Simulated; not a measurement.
Someone proposes this structure and relaxes it. GeI4, start shape: trigonal monopyramidal.

```xyz
5

Ge     0.0000     0.0000    -0.5324
I      0.0000     0.0000     2.1296
I      2.6620     0.0000    -0.5324
I     -1.3310     2.3053    -0.5324
I     -1.3310    -2.3053    -0.5324
```
Charge 0, spin multiplicity 1.

The numbers are results of PBE0/def2-TZVP with def2 ECPs, restricted, not measurements.

After 6 energy evaluations the energy has fallen by 144.7 kJ/mol and the intended bonds are there, in a shape that is tetrahedral. The end point (Td): minimum.

Final geometry:
```xyz
5

Ge     0.0001     0.0000     0.0000
I      0.0000     0.0000     2.5060
I      2.3630     0.0000    -0.8354
I     -1.1815     2.0464    -0.8353
I     -1.1815    -2.0464    -0.8353
```

Bonds are judged by distance (1.2 times the sum of covalent radii, 1.32 for bridging hydrogen, 1.5 where pieces are held stiffly; atoms across a flat four-ring of two O, N, S or halogen bridges, and doubly bridged s-block atoms, are not joined).

The first relaxation and Hessian took very roughly 9 core-minutes.
